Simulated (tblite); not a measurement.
Compound: C₁₀H₈N₄.
Bonds: C1–C2, C2–C3 (double), C3–N4, N4–C5 (double), C5–C6, C6–C7 (double), C7–N8, N8–C9 (double), C9–C10, C10–C11 (double), C11–N12, N12–C13 (double), C11–N14, C2–C13, C3–N14, C7–N14. Hydrogens: H15, H16, H17 on C1; H18 on C5; H19 on C6; H20 on C9; H21 on C10; H22 on C13.

Structure optimised with GFN2-xTB, isolated species.

List the bond lengths, angles and torsions at this level.

| bond | length (Å) |
| --- | --- |
| C1–C2 | 1.495 |
| C2=C3 | 1.423 |
| C3–N4 | 1.317 |
| N4=C5 | 1.335 |
| C5–C6 | 1.366 |
| C6=C7 | 1.416 |
| C7–N8 | 1.312 |
| N8=C9 | 1.338 |
| C9–C10 | 1.364 |
| C10=C11 | 1.418 |
| C11–N12 | 1.311 |
| N12=C13 | 1.336 |
| C11–N14 | 1.387 |
| C2–C13 | 1.371 |
| C3–N14 | 1.386 |
| C7–N14 | 1.389 |
| C1–H15, C1–H16, C1–H17 | 1.088 |
| C5–H18 | 1.081 |
| C6–H19 | 1.075 |
| C9–H20 | 1.081 |
| C10–H21 | 1.075 |
| C13–H22 | 1.082 |

Bonds in one row agree within 0.01 Å and their mean is given. A selection of angles:
| angle | degrees |
| --- | --- |
| C1–C2–C3 | 119.6 |
| C1–C2–C13 | 122.9 |
| C3–C2–C13 | 117.5 |
| C2–C3–N4 | 120.5 |
| C2–C3–N14 | 117.2 |
| N4–C3–N14 | 122.2 |
| C3–N4–C5 | 118.8 |
| N4–C5–C6 | 123.4 |
| C5–C6–C7 | 118.8 |
| C6–C7–N8 | 120.7 |
| C6–C7–N14 | 116.7 |
| N8–C7–N14 | 122.6 |
| C7–N8–C9 | 118.7 |
| N8–C9–C10 | 123.3 |
| C9–C10–C11 | 118.8 |
| C10–C11–N12 | 120.9 |
| C10–C11–N14 | 116.8 |
| N12–C11–N14 | 122.2 |
| C11–N12–C13 | 118.7 |
| C2–C13–N12 | 124.2 |
| C3–N14–C11 | 120.1 |
| C3–N14–C7 | 120.1 |
| C7–N14–C11 | 119.8 |

Dihedral angles: C1–C2–C3–N4 0° (synperiplanar); C2–C3–N4–C5 180° (antiperiplanar); C3–N4–C5–C6 0° (synperiplanar); N4–C5–C6–C7 0° (synperiplanar); C5–C6–C7–N8 180° (antiperiplanar); C6–C7–N8–C9 180° (antiperiplanar); C7–N8–C9–C10 0° (synperiplanar); N8–C9–C10–C11 0° (synperiplanar); C9–C10–C11–N12 180° (antiperiplanar); C10–C11–N12–C13 180° (antiperiplanar); C11–N12–C13–C2 0° (synperiplanar); C10–C11–N14–C3 180° (antiperiplanar). The mirror-image conformer, all signs reversed, is as good.

N14 (nitrogen bonded to 3 C) is planar (angles 120.1°, 120.1° and 119.8°, sum 360.0°, 0.00 Å off the plane of its three neighbours). Of the pairs four or more bonds apart, N4···H15 is among the closest relative to their van der Waals radii: 2.35 Å, 85 % of the sum of Bondi's values. The 6-membered ring C7–N8–C9–C10–C11–N14 has internal angles of 116.8° to 123.3°; it is planar, 0.00 Å rms from its mean plane, widest ring torsion 0°. The 6-membered ring C2–C3–N14–C11–N12–C13 has internal angles of 117.2° to 124.2°; it is planar, 0.00 Å rms from its mean plane, widest ring torsion 0°. N8 (imine nitrogen) is bent (angle 118.7°). The 14 heavy atoms lie in one plane (0.003 Å rms). The 7 C–C bonds span 1.364 Å (C9–C10, drawn single in a drawing that doesn't fit all lengths) to 1.495 Å (C1–C2, drawn single in a drawing that doesn't fit all lengths), a spread of 0.131 Å.

Point group: near Cs, missed by 0.31 Å at most; the miss may be what the optimiser left on a soft mode. GFN2-xTB frequencies show an imaginary mode (77i cm⁻¹), so the point is no minimum at that level.

All values are computed, not measured.

Wall times with 22 atoms in the input: GFN2-xTB geometry optimisation, 0.3 s; GFN2-xTB harmonic vibrations run, 1.4 s. They ran on one thread of Intel Xeon Platinum 8488C. This isn't a like-for-like benchmark. The hosts were shared with other jobs.
